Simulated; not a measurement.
Saddle point of C3H17NOSi3, singlet (C₃H₁₅NSi₃ (C[Si](C)(C)N([SiH3])[SiH3]) + H₂O → C₂H₁₃NOSi₃ (C[Si](C)(O)N([SiH3])[SiH3]) + CH₄; bonds formed: Si1–O9, C2–H8; bonds broken: Si1–C2, H8–O9), PBE0-D4/def2-TZVP structure:

```json
{"atom": "Si1", "x (Å)": "-0.4791", "y (Å)": "-0.2338", "z (Å)": "-0.0823"}
{"atom": "C2", "x (Å)": "-0.5083", "y (Å)": "-1.5774", "z (Å)": "1.6808"}
{"atom": "C3", "x (Å)": "0.0813", "y (Å)": "-1.7602", "z (Å)": "-1.0652"}
{"atom": "C4", "x (Å)": "-2.0727", "y (Å)": "0.1546", "z (Å)": "-0.9998"}
{"atom": "N5", "x (Å)": "0.8929", "y (Å)": "0.8231", "z (Å)": "-0.2140"}
{"atom": "Si6", "x (Å)": "2.4614", "y (Å)": "0.2534", "z (Å)": "-0.6872"}
{"atom": "Si7", "x (Å)": "0.7217", "y (Å)": "2.5061", "z (Å)": "0.2213"}
{"atom": "H8", "x (Å)": "-0.9094", "y (Å)": "-0.3038", "z (Å)": "1.7133"}
{"atom": "O9", "x (Å)": "-1.0939", "y (Å)": "0.8990", "z (Å)": "1.4202"}
{"atom": "H10", "x (Å)": "-1.1122", "y (Å)": "-2.3726", "z (Å)": "1.2473"}
{"atom": "H11", "x (Å)": "0.5492", "y (Å)": "-1.8369", "z (Å)": "1.6383"}
{"atom": "H12", "x (Å)": "-0.7700", "y (Å)": "-1.5236", "z (Å)": "2.7479"}
{"atom": "H13", "x (Å)": "-0.7390", "y (Å)": "-2.4811", "z (Å)": "-1.1257"}
{"atom": "H14", "x (Å)": "0.3063", "y (Å)": "-1.4455", "z (Å)": "-2.0902"}
{"atom": "H15", "x (Å)": "0.9548", "y (Å)": "-2.2855", "z (Å)": "-0.6748"}
{"atom": "H16", "x (Å)": "-2.9123", "y (Å)": "-0.3836", "z (Å)": "-0.5458"}
{"atom": "H17", "x (Å)": "-2.0090", "y (Å)": "-0.1691", "z (Å)": "-2.0408"}
{"atom": "H18", "x (Å)": "-2.3095", "y (Å)": "1.2207", "z (Å)": "-0.9791"}
{"atom": "H19", "x (Å)": "2.5523", "y (Å)": "-0.0824", "z (Å)": "-2.1340"}
{"atom": "H20", "x (Å)": "2.8456", "y (Å)": "-0.9586", "z (Å)": "0.0876"}
{"atom": "H21", "x (Å)": "3.4523", "y (Å)": "1.3195", "z (Å)": "-0.3882"}
{"atom": "H22", "x (Å)": "0.9912", "y (Å)": "2.7934", "z (Å)": "1.6517"}
{"atom": "H23", "x (Å)": "-0.6068", "y (Å)": "3.0429", "z (Å)": "-0.1693"}
{"atom": "H24", "x (Å)": "1.7334", "y (Å)": "3.2511", "z (Å)": "-0.5811"}
{"atom": "H25", "x (Å)": "-2.0202", "y (Å)": "1.1501", "z (Å)": "1.3692"}
```

Energies are electronic, without zero-point energy. Barriers and step energies count from the start structure reached by relaxing down the imaginary mode; all methods use the PBE0-D4 structures, on which another method's saddle can fall below an end. Computed with an electronic-structure code (basis: def2-TZVPP, with def2-QZVPP for the basis limit); correlated methods freeze the cores. B3LYP uses VWN-RPA correlation. Extrapolation: Hartree–Fock as exp(−7.88 √X), correlation as X^−2.97.

```
      method  barrier (kcal/mol)  step energy (kcal/mol)
       SPW92                   ?                  -22.95
      PBE-D4                   ?                  -23.74
     BLYP-D4               46.78                  -26.14
   r2SCAN-D4               44.13                  -26.83
      B97M-V                   ?                  -27.50
     PBE0-D4               46.43                  -24.65
    B3LYP-D4               49.93                  -26.84
  r2SCAN0-D4               47.24                  -26.88
    BHLYP-D4               54.80                  -28.17
CAM-B3LYP-D4               50.26                  -27.58
     wB97X-V               49.41                  -26.35
     wB97M-V               47.53                  -26.07
      B2PLYP               50.70                  -27.27
    PBE-QIDH               48.26                  -25.74
  RPA on PBE               49.13                  -26.13
          HF               69.08                  -31.55
         MP2               47.32                  -25.96
        CCSD               52.96                  -26.78
     CCSD(T)               49.57                  -26.13
```

**Question.** Fill in the withheld barriers. (Judge from chemistry; the value comes from the calculation.)

**Answer.** By the calculation: B97M-V 48.84; PBE-D4 42.29; SPW92 32.65 kcal/mol. Each is the energy of the saddle less that of the start structure, by the same method.

For comparison, the barrier by CCSD(T) at an estimated basis limit (MP2 extrapolated from triple and quadruple zeta, plus CCSD(T) − MP2 in triple zeta) is 49.66 kcal/mol.

T1 diagnostic: at most 0.012.

For scale, one of the runs: CCSD(T)/def2-TZVPP, 519 basis functions, launched by `dft run in.yaml --threads 4 --pin off --events-out ev --progress --plain --max-ram 66560MiB --backend cuda --devices 0, --max-vram 37GiB`. Time: 57 s of wall clock on 4 CPU threads of an AMD EPYC 7R13 and a share of one NVIDIA H100; the host was shared. Peak host memory: 2.7 GiB.
